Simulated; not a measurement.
Values are calculated unless marked as measured or tabulated.
Species: the americium ion Am+. Configuration: [Rn] 5f7 7s0.75 6d0.25 (fractional occupations, a model configuration).

Code: a radial shooting solver on a logarithmic mesh with Libxc functionals. Model: Dirac Kohn-Sham, PBE, spin-unpolarised, spherical densities, point nucleus; open shells are shared between the two j in proportion to 2j + 1.

Energy parts (Ry):
total: -61041.3219
kinetic: 76359.0825
electron-nucleus: -159004.7972
Hartree: 22621.2664
exchange-correlation: -1016.8736

Orbitals (lengths in bohr, moments of r in powers of bohr; r(90%) holds 90 % of the orbital's charge):
[
 {"orbital": "1s1/2", "occ.": "2", "eigenvalue (Ry)": "-9212.515", "r(90%)": "0.0241", "small-component weight": "1.38e-01"},
 {"orbital": "2s1/2", "occ.": "2", "eigenvalue (Ry)": "-1741.899", "r(90%)": "0.0852", "small-component weight": "3.27e-02"},
 {"orbital": "2p1/2", "occ.": "2", "eigenvalue (Ry)": "-1680.712", "r(90%)": "0.0736", "small-component weight": "3.28e-02"},
 {"orbital": "2p3/2", "occ.": "4", "eigenvalue (Ry)": "-1350.038", "r(90%)": "0.0878", "small-component weight": "2.73e-02"},
 {"orbital": "3s1/2", "occ.": "2", "eigenvalue (Ry)": "-444.4486", "r(90%)": "0.207", "small-component weight": "1.13e-02"},
 {"orbital": "3p1/2", "occ.": "2", "eigenvalue (Ry)": "-416.7635", "r(90%)": "0.199", "small-component weight": "1.12e-02"},
 {"orbital": "3p3/2", "occ.": "4", "eigenvalue (Ry)": "-339.9164", "r(90%)": "0.226", "small-component weight": "9.60e-03"},
 {"orbital": "3d3/2", "occ.": "4", "eigenvalue (Ry)": "-296.9007", "r(90%)": "0.201", "small-component weight": "9.50e-03"},
 {"orbital": "3d5/2", "occ.": "6", "eigenvalue (Ry)": "-281.6130", "r(90%)": "0.209", "small-component weight": "9.10e-03"},
 {"orbital": "4s1/2", "occ.": "2", "eigenvalue (Ry)": "-115.6084", "r(90%)": "0.435", "small-component weight": "4.14e-03"},
 {"orbital": "4p1/2", "occ.": "2", "eigenvalue (Ry)": "-103.0400", "r(90%)": "0.437", "small-component weight": "4.03e-03"},
 {"orbital": "4p3/2", "occ.": "4", "eigenvalue (Ry)": "-82.68051", "r(90%)": "0.489", "small-component weight": "3.41e-03"},
 {"orbital": "4d3/2", "occ.": "4", "eigenvalue (Ry)": "-62.92336", "r(90%)": "0.495", "small-component weight": "3.20e-03"},
 {"orbital": "4d5/2", "occ.": "6", "eigenvalue (Ry)": "-59.22330", "r(90%)": "0.510", "small-component weight": "3.05e-03"},
 {"orbital": "4f5/2", "occ.": "6", "eigenvalue (Ry)": "-33.21952", "r(90%)": "0.512", "small-component weight": "2.71e-03"},
 {"orbital": "4f7/2", "occ.": "8", "eigenvalue (Ry)": "-32.22874", "r(90%)": "0.519", "small-component weight": "2.65e-03"},
 {"orbital": "5s1/2", "occ.": "2", "eigenvalue (Ry)": "-26.26786", "r(90%)": "0.884", "small-component weight": "1.37e-03"},
 {"orbital": "5p1/2", "occ.": "2", "eigenvalue (Ry)": "-21.27879", "r(90%)": "0.924", "small-component weight": "1.27e-03"},
 {"orbital": "5p3/2", "occ.": "4", "eigenvalue (Ry)": "-16.27568", "r(90%)": "1.04", "small-component weight": "1.05e-03"},
 {"orbital": "5d3/2", "occ.": "4", "eigenvalue (Ry)": "-9.01509", "r(90%)": "1.18", "small-component weight": "8.49e-04"},
 {"orbital": "5d5/2", "occ.": "6", "eigenvalue (Ry)": "-8.27115", "r(90%)": "1.22", "small-component weight": "8.00e-04"},
 {"orbital": "5f5/2", "occ.": "3", "eigenvalue (Ry)": "-0.66724", "r(90%)": "2.18", "small-component weight": "3.67e-04"},
 {"orbital": "5f7/2", "occ.": "4", "eigenvalue (Ry)": "-0.58210", "r(90%)": "2.29", "small-component weight": "3.46e-04"},
 {"orbital": "6s1/2", "occ.": "2", "eigenvalue (Ry)": "-4.15954", "r(90%)": "1.98", "small-component weight": "3.29e-04"},
 {"orbital": "6p1/2", "occ.": "2", "eigenvalue (Ry)": "-2.72021", "r(90%)": "2.25", "small-component weight": "2.59e-04"},
 {"orbital": "6p3/2", "occ.": "4", "eigenvalue (Ry)": "-1.94229", "r(90%)": "2.64", "small-component weight": "1.88e-04"},
 {"orbital": "6d3/2", "occ.": "0.1", "eigenvalue (Ry)": "-0.50789", "r(90%)": "4.68", "small-component weight": "6.64e-05"},
 {"orbital": "6d5/2", "occ.": "0.15", "eigenvalue (Ry)": "-0.46775", "r(90%)": "4.98", "small-component weight": "5.80e-05"},
 {"orbital": "7s1/2", "occ.": "0.75", "eigenvalue (Ry)": "-0.65499", "r(90%)": "5.42", "small-component weight": "4.27e-05"}
]

The highest occupied level is 6d5/2 at -6.364 eV. The density falls to 0.001 e/bohr^3 at r = 4.48 bohr.

Cost: the run behind this took 0.28 s of wall time on one thread (processor not recorded).
